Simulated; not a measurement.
Reaction (substitution at a C–Al bond): `[SiH3][CH2][AlH][Br]` + `[OH][AlH2]` → `[AlH2][O]C[SiH3]` + `[AlH2][Br]`

Computed with an electronic-structure code on PBE0-D4/def2-TZVP structures; ΔE is electronic, products minus reactants. CCSD(T)/CBS adds triple-zeta CCSD(T) − MP2 to the extrapolated MP2 energy (def2 sets, frozen cores). This one scheme is used for every species. DFT in def2-TZVPP. B3LYP here is the variant with VWN-RPA as its local correlation; programs differ in this. For Br outer-core shells are correlated without core-valence functions, which leaves a few kJ/mol of doubt a bond. Scalar relativity is left out up to krypton. Each species was taken in one conformer, which may not be the lowest.

| level | ΔE (kJ/mol) | difference from CCSD(T)/CBS |
| --- | --- | --- |
| PBE-D4 | 129.7 | -8.8 |
| r2SCAN-D4 | 136.2 | -2.3 |
| PBE0-D4 | 133.7 | -4.8 |
| B3LYP-D4 | 124.3 | -14.2 |
| ωB97M-V | 133.2 | -5.3 |
| B2PLYP | 130.2 | -8.3 |
| PBE | 128.9 | -9.6 |
| r2SCAN | 135.9 | -2.6 |
| PBE0 | 132.8 | -5.7 |
| HF/def2-TZVPP | 117.3 | -21.2 |
| CCSD/def2-TZVPP | 133.2 | -5.3 |
| CCSD(T)/def2-TZVPP | 134.9 | -3.6 |
| HF/def2-QZVPP | 117.0 | -21.5 |
| MP2/def2-QZVPP | 147.3 | 8.8 |
| MP2/CBS(def2) | 149.0 | 10.5 |
| CCSD/CBS(def2) | 136.9 | -1.6 |
| CCSD(T)/CBS | 138.5 | 0 |

Largest T1 diagnostic among the species: 0.013.

In def2-TZVPP, CCSD(T) changes the Hartree–Fock value by +17.6 kJ/mol (the triples alone add +1.7 kJ/mol) and MP2 changes it by +28.1 kJ/mol. From PBE to PBE0 (25 % exact exchange), in def2-TZVPP and without D4, ΔE moves by +3.9 kJ/mol.

CCSD(T)/CBS has its own doubt, a few kJ/mol and more with outer-core shells, so smaller differences from it don't rank the levels.

Wall times of runs on species here (4 to 11 atoms): PBE-D4/def2-TZVPP single point (4 runs), 0.7 to 4.2 s each; r2SCAN-D4/def2-TZVPP single point (4 runs), 1.3 to 8 s each; PBE0-D4/def2-TZVP relaxation (4 runs), 2.9 to 51 s each; CCSD(T)/def2-TZVPP single point (4 runs), 2.9 s to 9.1 min each. They ran on 2 to 4 threads of AMD EPYC 7R13 or Arm Neoverse V1 (where recorded). Some hosts were shared, and the program was a development build.
